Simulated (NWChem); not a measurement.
|  | SMILES | formula | geometry optimised at |
|---|---|---|---|
| A | [O]=[Ru](=[O])(=[O])=[O] | RuO4 | PBE0/def2-SVP |
| B | [S]=[Cd] | CdS | PBE-D3(BJ)/def2-SVP |
| C | S(=O)(=O)(C)C#C | C3H4O2S | B3LYP/6-31G* (spherical d) |
| D | B(S)(F)F | BHSF2 | B3LYP/6-31G* (spherical d) |

Q: Rank by dipole moment, lowest first, as NWChem gives it at LDA (Slater exchange, PW92)/def2-SVP; def2 core potentials past Kr. Flexible species stand in one conformer each, which need not be the lowest.

A: A (0.00 D), D (1.35 D), C (4.18 D), B (4.58 D)
